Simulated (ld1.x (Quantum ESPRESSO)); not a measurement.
## Building the PAW potential for Hg (PBEsol, scalar-relativistic).

```json
{
 "Element": "mercury (Hg)",
 "Generator": "ld1.x (Quantum ESPRESSO) 7.5",
 "Type": "PAW",
 "Functional": "PBEsol",
 "Relativity": "scalar-relativistic",
 "Frozen core": "[Xe] 4f14",
 "Valence charge": "12",
 "Reference configuration": "5d10 6s2 6p0",
 "Partial waves": "6s (bound): rcut 1.80, rcutus 1.90 bohr; 6s channel at -0.15 Ry: rcut 1.80, rcutus 1.90 bohr; 6p (bound, empty): rcut 1.80, rcutus 2.50 bohr; 6p channel at 1.2 Ry: rcut 1.80, rcutus 2.50 bohr; 5d (bound): rcut 1.00, rcutus 1.40 bohr; 5d channel at -0.2 Ry: rcut 1.00, rcutus 1.40 bohr",
 "Local potential": "all-electron potential smoothed inside 2.10 bohr (lloc = -1)",
 "Core correction": "Bessel-smoothed model core inside 1.25 bohr",
 "Augmentation charge": "PSQ, inside the norm-conserving radii"
}
```

(1) Is the overlap operator S = 1 + Σ q|β⟩⟨β| positive definite (Bessel basis up to 400 Ry)?

(2) Tests: 5d10 6s1 6p0; 5d10 6s0 6p0; 5d9 6s0 6p0; 5d10 6s1 6p1; 5d9 6s2 6p1; 5d9 6s2 6p0; 5d10 6s1.5 6p0. Which has the largest error in its energy relative to the reference configuration, and how large is it?

## Answers

(1) No: its lowest eigenvalue is -2.285, in the s channel, so the generalised eigenproblem breaks down once the basis is large enough.

(2) 5d9 6s0 6p0, with -99 meV (all-electron minus pseudo) on +65.30 eV.

The ghost test of this file was not conclusive. Its overlap operator is not positive definite in a basis up to 400 Ry (lowest eigenvalue s -2.28), so the file is unfit for use: the generalised eigenproblem breaks down once the basis is large enough, and its test numbers describe a broken file.

Timing: the calculation behind this took 5.2 s of wall time on one thread (processor not recorded).
